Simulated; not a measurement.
The numbers below are computed, except where a source is named.
Cm20+, configuration [Xe] 4f14 5d8.

Code: a radial shooting solver on a logarithmic mesh with Libxc functionals. Model: scalar-relativistic Kohn-Sham, r2SCAN, spin-polarised, spherical densities, finite nucleus; open shells are filled with parallel spins first (spin-orbit coupling, left out, can overturn this in heavy ions); meta-GGA in the generalised Kohn-Sham scheme; Fermi nuclear charge, rms radius 5.8153 fm.

Energy parts (eV):
total: -845522.21
kinetic: 1012509.55
electron-nucleus: -2123240.76
Hartree: 278634.71
exchange-correlation: -13425.70

Orbitals (lengths in bohr, moments of r in powers of bohr):
| orbital | occ. | eigenvalue (eV) | <r^4> | <r> | <r^2> |
|---|---|---|---|---|---|
| 1s up | 1 | -129278.3 | 1.558e-07 | 0.01280 | 0.0002317 |
| 1s down | 1 | -129278.3 | 1.558e-07 | 0.01280 | 0.0002317 |
| 2s up | 1 | -24967.71 | 0.00002087 | 0.05370 | 0.003440 |
| 2s down | 1 | -24966.87 | 0.00002087 | 0.05370 | 0.003440 |
| 2p up | 3 | -20507.26 | 0.00001987 | 0.05065 | 0.003149 |
| 2p down | 3 | -20506.54 | 0.00001987 | 0.05065 | 0.003149 |
| 3s up | 1 | -6730.078 | 0.0007321 | 0.1385 | 0.02201 |
| 3s down | 1 | -6729.902 | 0.0007319 | 0.1385 | 0.02201 |
| 3p up | 3 | -5500.131 | 0.0009030 | 0.1438 | 0.02401 |
| 3p down | 3 | -5499.897 | 0.0009028 | 0.1438 | 0.02401 |
| 3d up | 5 | -4498.249 | 0.0007024 | 0.1311 | 0.02009 |
| 3d down | 5 | -4497.699 | 0.0007023 | 0.1311 | 0.02009 |
| 4s up | 1 | -2081.057 | 0.01433 | 0.2982 | 0.1003 |
| 4s down | 1 | -2080.456 | 0.01434 | 0.2983 | 0.1003 |
| 4p up | 3 | -1677.506 | 0.02021 | 0.3224 | 0.1180 |
| 4p down | 3 | -1677.052 | 0.02020 | 0.3225 | 0.1180 |
| 4d up | 5 | -1293.561 | 0.02490 | 0.3334 | 0.1277 |
| 4d down | 5 | -1292.960 | 0.02486 | 0.3334 | 0.1277 |
| 4f up | 7 | -897.2559 | 0.02605 | 0.3247 | 0.1226 |
| 4f down | 7 | -896.5496 | 0.02593 | 0.3245 | 0.1224 |
| 5s up | 1 | -785.7332 | 0.2236 | 0.6018 | 0.4035 |
| 5s down | 1 | -782.6988 | 0.2226 | 0.6009 | 0.4024 |
| 5p up | 3 | -652.8186 | 0.3386 | 0.6660 | 0.4953 |
| 5p down | 3 | -649.2984 | 0.3382 | 0.6655 | 0.4946 |
| 5d up | 5 | -514.4429 | 0.5255 | 0.7376 | 0.6110 |
| 5d down | 3 | -510.7959 | 0.5275 | 0.7378 | 0.6116 |

The highest occupied level is 5d down at -510.80 eV. The electron density at the nucleus is 9.644e+06 e/bohr^3 (large components only). Summed over all electrons, <r^2> = 12.98 bohr^2, which gives a Langevin (diamagnetic) susceptibility term of -10.3 x 10^-6 cm^3/mol. The spin density at the nucleus is -59.31 e/bohr^3 (1s -1.08, 2s -25.29, 3s 8.35, 4s 39.23, 5s -80.52). The density falls to 0.001 e/bohr^3 at r = 1.74 bohr. For comparison, the ionisation energy in NIST's Atomic Spectra Database is 518 eV (theoretical). In exact Kohn-Sham theory the highest level is minus the ionisation energy, but local and semilocal functionals leave it too shallow, through self-interaction and a potential that decays too fast; potentials with the right tail come closer.

The calculation behind this needed 0.26 s of wall time on one thread (processor not recorded).
